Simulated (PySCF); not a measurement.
Highest harmonic wavenumber (cm⁻¹) of eight silicon and germanium compounds: PBE-D3(BJ) beside ωB97X-D3(BJ), computed with PySCF for isolated molecules in the bases named; differences from unrounded values. The eight are the first of their class met in an unordered collection, after screening for sound electronic states; none was chosen by its value. Each level has its own optimised geometry.

| molecule | basis | ωB97X-D3(BJ) | PBE-D3(BJ) | difference |
|---|---|---|---|---|
| C2H12N2Si2, SMILES CN([SiH3])[Si@@H](C)N | def2-SVP | 3728 | 3601 | -127 |
| ethyl(silyl)silane (C₂H₁₀Si₂), SMILES CC[SiH2][SiH3] | def2-SVP | 3150 | 3052 | -98 |
| Si(F)(Br)(NH2)2 (BrFH4N2Si), SMILES N[Si](Br)(N)F | def2-SVP | 3738 | 3611 | -126 |
| Si(Cl)2(GeH3)(OH) (Cl2GeH4OSi), SMILES [Si](O)(Cl)([GeH3])Cl | def2-SVP | 3912 | 3734 | -178 |
| Cl2GeH4Si, SMILES Cl[SiH](Cl)[GeH3] | def2-SVP | 2292 | 2176 | -116 |
| GeH₇NOSi, SMILES [NH]([GeH2][OH])[SiH3] | def2-SVP | 3910 | 3726 | -184 |
| C4H9FSi, SMILES C/C=C(\F)[SiH2]C | def2-SVP | 3209 | 3108 | -101 |
| C4H9NSi, SMILES CN=C1C[SiH2]C1 | def2-SVP | 3186 | 3090 | -96 |

PBE-D3(BJ) lies below ωB97X-D3(BJ) in 8 and above it in 0 of the eight; the mean signed difference is -128 and the largest -184 cm⁻¹.
